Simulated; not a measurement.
Consider the substitution at a C–O bond: `SC[O][SnH3]` + CH₃SH → `CSCS` + `[OH][SnH3]`.

Computed with an electronic-structure code on PBE0-D4/def2-TZVP structures; ΔE is electronic, products minus reactants. CCSD(T)/CBS adds triple-zeta CCSD(T) − MP2 to the extrapolated MP2 energy (def2 sets, frozen cores). This one scheme is used for every species. def2 core potentials past Kr. For Sn outer-core shells are correlated without core-valence functions, which leaves a few kJ/mol of doubt a bond. One conformer a species, not always the lowest.

```csv
species,HF/def2-TZVPP energy (Eh)
`SC[O][SnH3]`,-727.14325
CH₃SH,-437.75225
`CSCS`,-874.33710
`[OH][SnH3]`,-290.56659
```

Problem. Work out ΔE.

Solution. ΔE = (-874.33710) + (-290.56659) − (-727.14325) − (-437.75225) = -0.00819 Eh = -5.1 kcal/mol. CCSD(T)/CBS gives -7.5 kcal/mol.

Largest T1 diagnostic among the species: 0.014.

In def2-TZVPP, CCSD(T) changes the Hartree–Fock value by −1.3 kcal/mol (the triples alone add −0.1 kcal/mol) and MP2 changes it by −3.3 kcal/mol.

Wall-clock times of runs on species here (6 to 10 atoms): PBE0-D4/def2-TZVPP single point (4 runs), 0.35 to 5.5 s each; CCSD(T)/def2-TZVPP single point (4 runs), 1.4 s to 2.9 min each. They ran on 2 to 4 threads of Arm Neoverse V1 or Intel Xeon 6975P-C. The hosts were shared, so the times are rough. The program was a development build.
